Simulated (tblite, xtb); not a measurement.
GeI$_{3}$, charge +1, singlet, geometry from GFN2-xTB (a state made from the parent by changing its charge). Base run: xtb with GFN1-xTB.

xtb was given this input:
```
$ xtb mol.xyz --gfn 1 --chrg 1 --json

# file mol.xyz
4

I      2.30364663    -0.96409997     0.05148080
Ge     0.00000000     0.00000000     0.00000000
I     -1.98717143    -1.51324802    -0.01252948
I     -0.31647520     2.47734799    -0.03895132
```

Programs used: tblite, xtb; a row that names a program was run with it.

Each row names what was changed in the base input (with any setting that the change needs).

| change | ΔE vs base (kcal/mol) | HOMO-LUMO gap (eV) | G_solv (kcal/mol) | SCF cycles |
|---|---|---|---|---|
| base | 0.000 | 3.74 | - | 10 |
| alpb = dmso | -35.79 | 3.75 | -36.84 | 10 |
| etemp = 1000 | 0.000 | 3.74 | - | 10 |
| program = tblite; method = gfn1; option = (--efield, 0,0,0.1) | -0.178 | - | - | - |
| etemp = 10000 | -23.21 | 3.80 | - | 10 |
| etemp = 5000 | -1.04 | 3.75 | - | 10 |
| program = tblite; method = gfn1; option = --grad | 0.006 | - | - | - |
| alpb = ch2cl2 | -40.04 | 3.74 | -40.29 | 10 |
| gbsa = toluene | -47.10 | 3.74 | -47.20 | 10 |
| acc = 0.1 | 0.000 | 3.74 | - | 11 |

ALPB and GBSA are two models with their own fitted parameters for each solvent, which aren't always the measured dielectric constant.
